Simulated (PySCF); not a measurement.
## Rn⁶⁸⁺: ionisation energy

Rn⁶⁸⁺ [Ar] → Rn⁶⁹⁺ [Ne] 3s2 3p5 [3p1/2^2 3p3/2^3, M_J = 3/2], as a difference of total energies. All numbers are calculated (PySCF 2.14, the two-component X2C-1e Hamiltonian, in an uncontracted even-tempered set (17 s from 24 bohr⁻², ratio 2.4; 15 p from 31 bohr⁻², ratio 2.4; 4 d from 110 bohr⁻², ratio 2.6; 4 f from 170 bohr⁻², ratio 2.6)). Correlated levels: 1s2 frozen; the 50 highest virtual spinors dropped. "Screened" scales the spin-orbit matrix elements by Boettger's factors to mimic the two-electron term; Breit and QED terms are absent.

```csv
method,ionisation energy (eV)
GHF (spin-free),8471.3
GMP2 (spin-free),8472.4
GHF (screened spin-orbit),8268.1
GMP2 (screened spin-orbit),8269.3
```

Breit and QED terms and the two-electron picture change are absent.

The spin-free rows lack the spin-orbit shift.

For comparison: 8260 ± 50 eV (theoretical estimate listed by NIST; NIST Atomic Spectra Database, ionization energies).
